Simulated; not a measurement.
## Nudged elastic band run: FH5OSn

The input (input.yaml):

```yaml
crystal:
  periodic: [false, false, false]
  atoms:
    - { symbol: Sn, position_ang: [-0.100548, 0.085759, -0.104637] }
    - { symbol: O, position_ang: [0.052915, -0.119348, 1.922329] }
    - { symbol: H, position_ang: [-0.783355, -0.032986, 2.400366] }
    - { symbol: H, position_ang: [1.509405, 0.286713, -0.619601] }
    - { symbol: H, position_ang: [-1.036481, 1.520749, -0.301977] }
    - { symbol: H, position_ang: [-0.924225, -1.277682, -0.731571] }
    - { symbol: F, position_ang: [1.350921, -2.133515, 1.327754] }
    - { symbol: H, position_ang: [0.895968, -1.454288, 1.831637] }
basis:
  gaussian: { orbitals: def2-SVP }
hamiltonian:
  xc: b3lyp
  dispersion: d4
neb:
  order_check: false
  images: 7
  f_tol: 0.05
  max_iterations: 60
  final_atoms:
    - { symbol: Sn, position_ang: [0.31542708, -0.11518373, -0.3610292] }
    - { symbol: O, position_ang: [-0.52605051, -0.35657672, 2.41491482] }
    - { symbol: H, position_ang: [-1.05230422, -1.15445967, 2.56394482] }
    - { symbol: H, position_ang: [1.28287104, -0.22387787, -1.78362616] }
    - { symbol: H, position_ang: [0.07673135, 1.50490694, 0.11932328] }
    - { symbol: H, position_ang: [-1.06345533, -1.12067553, -0.49264528] }
    - { symbol: F, position_ang: [1.54516836, -0.96585182, 0.94481354] }
    - { symbol: H, position_ang: [0.38621224, -0.6928796, 2.31860417] }
  initial_path:
    images:
      - { positions_ang: [[-0.100548, 0.085759, -0.104637], [0.052915, -0.119348, 1.922329], [-0.783355, -0.032986, 2.400366], [1.509405, 0.286713, -0.619601], [-1.036481, 1.520749, -0.301977], [-0.924225, -1.277682, -0.731571], [1.350921, -2.133515, 1.327754], [0.895968, -1.454288, 1.831637]] }
      - { positions_ang: [[-0.07858456, 0.06712916, -0.07634631], [0.04598554, -0.0960836, 2.02122426], [-0.80700289, -0.10364922, 2.46657853], [1.53664772, 0.22133001, -0.61409176], [-0.98864204, 1.50006142, -0.36002878], [-0.90268019, -1.30856543, -0.69378841], [1.29700595, -2.02924057, 1.15731468], [0.86187049, -1.37557978, 1.82343779]] }
      - { positions_ang: [[-0.05662113, 0.04849932, -0.04805561], [0.03905608, -0.0728192, 2.12011953], [-0.83065079, -0.17431243, 2.53279105], [1.56389043, 0.15594702, -0.60858253], [-0.94080309, 1.47937385, -0.41808056], [-0.88113538, -1.33944885, -0.65600582], [1.2430909, -1.92496614, 0.98687535], [0.82777297, -1.29687157, 1.81523858]] }
      - { positions_ang: [[-0.03465769, 0.02986948, -0.01976492], [0.03212662, -0.0495548, 2.21901479], [-0.85429868, -0.24497565, 2.59900358], [1.59113315, 0.09056403, -0.60307329], [-0.89296413, 1.45868627, -0.47613234], [-0.85959058, -1.37033228, -0.61822322], [1.18917585, -1.82069171, 0.81643603], [0.79367546, -1.21816335, 1.80703937]] }
      - { positions_ang: [[-0.01269426, 0.01123964, 0.00852578], [0.02519716, -0.0262904, 2.31791005], [-0.87794657, -0.31563886, 2.66521611], [1.61837587, 0.02518104, -0.59756406], [-0.84512517, 1.43799869, -0.53418412], [-0.83804577, -1.4012157, -0.58044063], [1.1352608, -1.71641728, 0.6459967], [0.75957795, -1.13945513, 1.79884017]] }
      - { positions_ang: [[0.06933608, -0.0203662, -0.08386297], [-0.11261476, -0.10886198, 2.34216124], [-0.92153598, -0.52534406, 2.63989828], [1.53449966, -0.03708369, -0.89407958], [-0.61466104, 1.45472575, -0.37080727], [-0.89439816, -1.33108066, -0.55849179], [1.23773769, -1.52877591, 0.72070091], [0.66623652, -1.02781125, 1.92878117]] }
      - { positions_ang: [[0.15136641, -0.05197204, -0.17625171], [-0.25042668, -0.19143356, 2.36641243], [-0.9651254, -0.73504927, 2.61458046], [1.45062346, -0.09934842, -1.19059511], [-0.38419691, 1.47145281, -0.20743042], [-0.95075055, -1.26094562, -0.53654296], [1.34021458, -1.34113455, 0.79540512], [0.57289509, -0.91616737, 2.05872217]] }
      - { positions_ang: [[0.23339674, -0.08357788, -0.26864045], [-0.38823859, -0.27400514, 2.39066363], [-1.00871481, -0.94475447, 2.58926264], [1.36674725, -0.16161315, -1.48711063], [-0.15373278, 1.48817987, -0.04405357], [-1.00710294, -1.19081057, -0.51459412], [1.44269147, -1.15349318, 0.87010933], [0.47955366, -0.80452348, 2.18866317]] }
      - { positions_ang: [[0.31542708, -0.11518373, -0.3610292], [-0.52605051, -0.35657672, 2.41491482], [-1.05230422, -1.15445967, 2.56394482], [1.28287104, -0.22387787, -1.78362616], [0.07673135, 1.50490694, 0.11932328], [-1.06345533, -1.12067553, -0.49264528], [1.54516836, -0.96585182, 0.94481354], [0.38621224, -0.6928796, 2.31860417]] }
```

Run as:

```bash
$ dft run input.yaml --threads 1 --pin off --max-ram 2048MiB --backend cpu --events-out ev --progress --plain --runs-dir out
```

Output, in part (warnings, iteration lines, the closing report on the highest movable image, with atoms numbered from 0):

```
NEB end point (image 0): max|allowed force component| = 2.858e-2 eV/Å (the criterion of neb.relax_end_points is 1.000e-2)
NEB end point (image 8): max|allowed force component| = 9.436e-3 eV/Å (the criterion of neb.relax_end_points is 1.000e-2)
NEB iter   1: max|band force component| = 4.532e0 eV/Å  barrier→ = 1.8960 eV  barrier← = 2.1912 eV  Δτ_max = 0.1993 Å  (220 SCF iters)
NEB iter   2: max|band force component| = 2.348e0 eV/Å  barrier→ = 1.1689 eV  barrier← = 1.4641 eV  Δτ_max = 0.2000 Å  (199 SCF iters)
NEB iter   3: max|band force component| = 2.705e0 eV/Å  barrier→ = 0.7870 eV  barrier← = 1.0822 eV  Δτ_max = 0.0952 Å  (201 SCF iters)
NEB iter   4: max|band force component| = 1.173e0 eV/Å  barrier→ = 0.5282 eV  barrier← = 0.8234 eV  Δτ_max = 0.0996 Å  (196 SCF iters)
NEB iter   5: max|band force component| = 9.721e-1 eV/Å  barrier→ = 0.4125 eV  barrier← = 0.7077 eV  Δτ_max = 0.1958 Å  (197 SCF iters)
NEB iter   6: max|band force component| = 1.361e0 eV/Å  barrier→ = 0.4136 eV  barrier← = 0.7089 eV  Δτ_max = 0.0978 Å  (197 SCF iters)
NEB iter   7: max|band force component| = 1.031e0 eV/Å  barrier→ = 0.3183 eV  barrier← = 0.6135 eV  Δτ_max = 0.0993 Å  (195 SCF iters)
NEB iter   8: max|band force component| = 1.418e0 eV/Å  barrier→ = 0.3445 eV  barrier← = 0.6397 eV  Δτ_max = 0.0500 Å  (196 SCF iters)
NEB iter   9: max|band force component| = 6.984e-1 eV/Å  barrier→ = 0.3337 eV  barrier← = 0.6289 eV  Δτ_max = 0.0960 Å  (195 SCF iters)
NEB iter  10: max|band force component| = 1.072e0 eV/Å  barrier→ = 0.3201 eV  barrier← = 0.6153 eV  Δτ_max = 0.0486 Å  (191 SCF iters)
NEB iter  11: max|band force component| = 2.045e-1 eV/Å  barrier→ = 0.3115 eV  barrier← = 0.6067 eV  CI = image 2  Δτ_max = 0.0895 Å  (184 SCF iters)
NEB iter  12: max|band force component| = 1.557e-1 eV/Å  barrier→ = 0.3108 eV  barrier← = 0.6061 eV  CI = image 2  Δτ_max = 0.0503 Å  (189 SCF iters)
NEB iter  13: max|band force component| = 1.320e-1 eV/Å  barrier→ = 0.3052 eV  barrier← = 0.6004 eV  CI = image 2  Δτ_max = 0.0960 Å  (196 SCF iters)
NEB iter  14: max|band force component| = 1.507e-1 eV/Å  barrier→ = 0.3013 eV  barrier← = 0.5965 eV  CI = image 2  Δτ_max = 0.0484 Å  (195 SCF iters)
NEB iter  15: max|band force component| = 1.431e-1 eV/Å  barrier→ = 0.2992 eV  barrier← = 0.5944 eV  CI = image 2  Δτ_max = 0.0483 Å  (196 SCF iters)
NEB iter  16: max|band force component| = 1.315e-1 eV/Å  barrier→ = 0.2986 eV  barrier← = 0.5938 eV  CI = image 2  Δτ_max = 0.0242 Å  (186 SCF iters)
NEB iter  17: max|band force component| = 1.211e-1 eV/Å  barrier→ = 0.2984 eV  barrier← = 0.5936 eV  CI = image 2  Δτ_max = 0.0242 Å  (175 SCF iters)
NEB iter  18: max|band force component| = 1.305e-1 eV/Å  barrier→ = 0.2982 eV  barrier← = 0.5935 eV  CI = image 2  Δτ_max = 0.0241 Å  (168 SCF iters)
NEB iter  19: max|band force component| = 1.393e-1 eV/Å  barrier→ = 0.2982 eV  barrier← = 0.5934 eV  CI = image 2  Δτ_max = 0.0481 Å  (174 SCF iters)
NEB iter  20: max|band force component| = 1.521e-1 eV/Å  barrier→ = 0.2981 eV  barrier← = 0.5933 eV  CI = image 2  Δτ_max = 0.0959 Å  (177 SCF iters)
NEB iter  21: max|band force component| = 1.800e-1 eV/Å  barrier→ = 0.2981 eV  barrier← = 0.5933 eV  CI = image 2  Δτ_max = 0.0959 Å  (183 SCF iters)
NEB iter  22: max|band force component| = 1.847e-1 eV/Å  barrier→ = 0.2981 eV  barrier← = 0.5933 eV  CI = image 2  Δτ_max = 0.0481 Å  (179 SCF iters)
NEB iter  23: max|band force component| = 1.680e-1 eV/Å  barrier→ = 0.2981 eV  barrier← = 0.5933 eV  CI = image 2  Δτ_max = 0.0482 Å  (177 SCF iters)
NEB iter  24: max|band force component| = 1.467e-1 eV/Å  barrier→ = 0.2981 eV  barrier← = 0.5933 eV  CI = image 2  Δτ_max = 0.0484 Å  (168 SCF iters)
NEB iter  25: max|band force component| = 1.482e-1 eV/Å  barrier→ = 0.2981 eV  barrier← = 0.5933 eV  CI = image 2  Δτ_max = 0.0954 Å  (171 SCF iters)
NEB iter  26: max|band force component| = 1.356e-1 eV/Å  barrier→ = 0.2981 eV  barrier← = 0.5933 eV  CI = image 2  Δτ_max = 0.1869 Å  (176 SCF iters)
NEB iter  27: max|band force component| = 1.902e-1 eV/Å  barrier→ = 0.2981 eV  barrier← = 0.5933 eV  CI = image 2  Δτ_max = 0.0971 Å  (174 SCF iters)
NEB iter  28: max|band force component| = 2.020e-1 eV/Å  barrier→ = 0.2981 eV  barrier← = 0.5933 eV  CI = image 2  Δτ_max = 0.0485 Å  (175 SCF iters)
NEB iter  29: max|band force component| = 1.810e-1 eV/Å  barrier→ = 0.2981 eV  barrier← = 0.5933 eV  CI = image 2  Δτ_max = 0.0486 Å  (169 SCF iters)
NEB iter  30: max|band force component| = 1.400e-1 eV/Å  barrier→ = 0.2981 eV  barrier← = 0.5933 eV  CI = image 2  Δτ_max = 0.0481 Å  (163 SCF iters)
NEB iter  31: max|band force component| = 8.610e-2 eV/Å  barrier→ = 0.2981 eV  barrier← = 0.5933 eV  CI = image 2  Δτ_max = 0.0487 Å  (164 SCF iters)
NEB iter  32: max|band force component| = 8.324e-2 eV/Å  barrier→ = 0.2981 eV  barrier← = 0.5933 eV  CI = image 2  Δτ_max = 0.0969 Å  (163 SCF iters)
NEB iter  33: max|band force component| = 5.215e-2 eV/Å  barrier→ = 0.2981 eV  barrier← = 0.5933 eV  CI = image 2  Δτ_max = 0.0977 Å  (168 SCF iters)
NEB iter  34: max|band force component| = 9.891e-2 eV/Å  barrier→ = 0.2981 eV  barrier← = 0.5933 eV  CI = image 2  Δτ_max = 0.0337 Å  (168 SCF iters)
NEB iter  35: max|band force component| = 5.319e-2 eV/Å  barrier→ = 0.2981 eV  barrier← = 0.5933 eV  CI = image 2  Δτ_max = 0.0314 Å  (154 SCF iters)
NEB iter  36: max|band force component| = 1.679e-2 eV/Å  barrier→ = 0.2981 eV  barrier← = 0.5933 eV  CI = image 2  Δτ_max = 0.0000 Å  (337 SCF iters)
Total energy: -10674.71942809 eV, -392.2887033978 hartree
Atom 0 at     0.061269    -0.138657    -0.115584 Å, force    -0.000003    -0.000000     0.000004 eV/Å
Atom 1 at     0.134995    -0.085523     2.075264 Å, force     0.000003     0.000010    -0.000006 eV/Å
Atom 2 at    -0.707245    -0.122584     2.550059 Å, force    -0.000001     0.000003     0.000001 eV/Å
Atom 3 at     1.602742     0.258961    -0.731114 Å, force    -0.000001     0.000002     0.000004 eV/Å
Atom 4 at    -0.926253     1.294891    -0.110556 Å, force    -0.000003    -0.000001     0.000000 eV/Å
Atom 5 at    -0.875610    -1.372611    -0.849020 Å, force     0.000003    -0.000001    -0.000004 eV/Å
Atom 6 at     1.043624    -1.850623     1.027874 Å, force    -0.000008     0.000001     0.000006 eV/Å
Atom 7 at     0.631078    -1.108451     1.877376 Å, force     0.000009    -0.000013    -0.000005 eV/Å
Dipole moment:    -0.427150     0.238560     0.016991 e Å
```

The run converged. The profile has 2 maxima (images 2, 6) with wells between them (image 4): this band takes more than one step, which may be the mechanism or a detour left from its start path. A vibrational analysis at the climbing image gives one clearly imaginary mode, 468i cm⁻¹: a first-order saddle point. The orbitals stay closed-shell, which can raise the energy where a bond breaks towards radicals; this wasn't checked here.

Final band (atoms are numbered from 1 in the order of the input):

```json
{"image": "0", "path coordinate (Å)": "0.00", "energy (kcal/mol)": "0.0", "Sn1–O2 (Å)": "2.04", "F7–H8 (Å)": "0.96", "Sn1–F7 (Å)": "3.01"}
{"image": "1", "path coordinate (Å)": "0.45", "energy (kcal/mol)": "2.1", "Sn1–O2 (Å)": "2.08", "F7–H8 (Å)": "1.00", "Sn1–F7 (Å)": "2.60"}
{"image": "2", "path coordinate (Å)": "0.89", "energy (kcal/mol)": "6.9", "Sn1–O2 (Å)": "2.19", "F7–H8 (Å)": "1.20", "Sn1–F7 (Å)": "2.28"}
{"image": "3", "path coordinate (Å)": "1.97", "energy (kcal/mol)": "-2.1", "Sn1–O2 (Å)": "2.69", "F7–H8 (Å)": "1.68", "Sn1–F7 (Å)": "2.01"}
{"image": "4", "path coordinate (Å)": "3.04", "energy (kcal/mol)": "-6.8", "Sn1–O2 (Å)": "2.92", "F7–H8 (Å)": "1.82", "Sn1–F7 (Å)": "1.99"}
{"image": "5", "path coordinate (Å)": "4.12", "energy (kcal/mol)": "-4.5", "Sn1–O2 (Å)": "3.32", "F7–H8 (Å)": "1.81", "Sn1–F7 (Å)": "1.98"}
{"image": "6", "path coordinate (Å)": "5.19", "energy (kcal/mol)": "-3.4", "Sn1–O2 (Å)": "3.46", "F7–H8 (Å)": "1.81", "Sn1–F7 (Å)": "1.98"}
{"image": "7", "path coordinate (Å)": "6.27", "energy (kcal/mol)": "-5.0", "Sn1–O2 (Å)": "3.21", "F7–H8 (Å)": "1.80", "Sn1–F7 (Å)": "1.98"}
{"image": "8", "path coordinate (Å)": "7.34", "energy (kcal/mol)": "-6.8", "Sn1–O2 (Å)": "2.91", "F7–H8 (Å)": "1.82", "Sn1–F7 (Å)": "1.99"}
```

Time of the run: 8.1 min on 1 thread of Intel(R) Xeon(R) Platinum 8559C (Emerald Rapids) (shared host), peak memory 0.18 GiB.
